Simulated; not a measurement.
Species: Zn. Configuration: [Ar] 3d10 4s2.

Method: Dirac Kohn-Sham, HCTH/407, spin-unpolarised, spherical densities, finite nucleus; Fermi nuclear charge, rms radius 3.9283 fm; computed with a radial shooting solver on a logarithmic mesh with Libxc functionals.

Energy parts (eV):
part                       energy
total                  -48905.760
kinetic                 49804.801
electron-nucleus      -117994.091
Hartree                 21266.923
exchange-correlation    -1983.392

Orbitals (lengths in bohr, moments of r in powers of bohr; <r^-3> diverges for s and p1/2):
| orbital | occ. | eigenvalue (eV) | <r^-3> |
|---|---|---|---|
| 1s1/2 | 2 | -9518.203 | - |
| 2s1/2 | 2 | -1159.537 | - |
| 2p1/2 | 2 | -1022.348 | - |
| 2p3/2 | 4 | -998.4587 | 770.2 |
| 3s1/2 | 2 | -129.8958 | - |
| 3p1/2 | 2 | -86.2315 | - |
| 3p3/2 | 4 | -83.1618 | 99.69 |
| 3d3/2 | 4 | -10.9590 | 9.778 |
| 3d5/2 | 6 | -10.5963 | 9.508 |
| 4s1/2 | 2 | -5.9770 | - |
| 4p1/2 | 0 | -1.2943 | - |
| 4p3/2 | 0 | -1.2395 | 1.787 |

The highest occupied level is 4s1/2 at -5.977 eV. Summed over all electrons, <r^2> = 33.13 bohr^2, which gives a Langevin (diamagnetic) susceptibility term of -26.2 x 10^-6 cm^3/mol. The density falls to 0.001 e/bohr^3 at r = 4.20 bohr.

The calculation behind this needed 0.17 s (wall time) on one thread (processor not recorded).
